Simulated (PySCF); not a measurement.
The third ionisation energy along the noble gases

Calculated with PySCF 2.14 from differences of total energies of unrestricted determinants, without spin-orbit coupling. Values in eV. The last column holds reference values (NIST; (s) semi-empirical, (t) theoretical, else measured). Unmarked ones compare directly (S terms, centres of terms, or small fine structure); those marked * lie between the lowest fine-structure levels and include a spin-orbit shift.

| element | configurations | UHF | MP2 (valence) | CCSD(T) (valence) | PBE | CCSD (valence and next inner shell) | CCSD(T) (valence and next inner shell) | reference |
| --- | --- | --- | --- | --- | --- | --- | --- | --- |
| Ne (def2-TZVPPD, non-relativistic) | [He] 2s2 2p4 → [He] 2s2 2p3 | 61.862 | 63.017 | 63.070 | 63.890 | 63.067 | 63.082 | 63.423 * |
| Ar (def2-TZVPPD, non-relativistic) | [Ne] 3s2 3p4 → [Ne] 3s2 3p3 | 39.381 | 40.177 | 40.314 | 40.735 | 40.310 | 40.337 | 40.735 ± 0.012 (s) * |
| Kr (def2-TZVPPD, non-relativistic) | [Ar] 3d10 4s2 4p4 → [Ar] 3d10 4s2 4p3 | 34.294 | 34.988 | 35.129 | 35.486 | 35.139 | 35.165 | 35.838 ± 0.02 * |
| Xe (def2-TZVPPD with the def2 core potential (28 electrons), ECP) | [Kr] 4d10 5s2 5p4 → [Kr] 4d10 5s2 5p3 | 29.382 | 29.994 | 30.147 | 30.489 | 30.232 | 30.260 | 31.05 ± 0.04 (s) * |
| Rn (def2-TZVPPD with the def2 core potential (60 electrons), ECP) | [Xe] 4f14 5d10 6s2 6p4 → [Xe] 4f14 5d10 6s2 6p3 | 27.539 | 28.153 | 28.304 | 28.680 | 28.385 | 28.420 | 29.4 ± 1 (s) * |

For Rn a determinant mixes LS terms or the coupling is close to jj, so these rows are model values.

"Valence" correlates the outer s and p shells and, in groups 3 to 12 and the f block, the outer d or f shell, open or full, or the next shell where the ion has no valence electron left; the wider scheme adds the next inner shell.
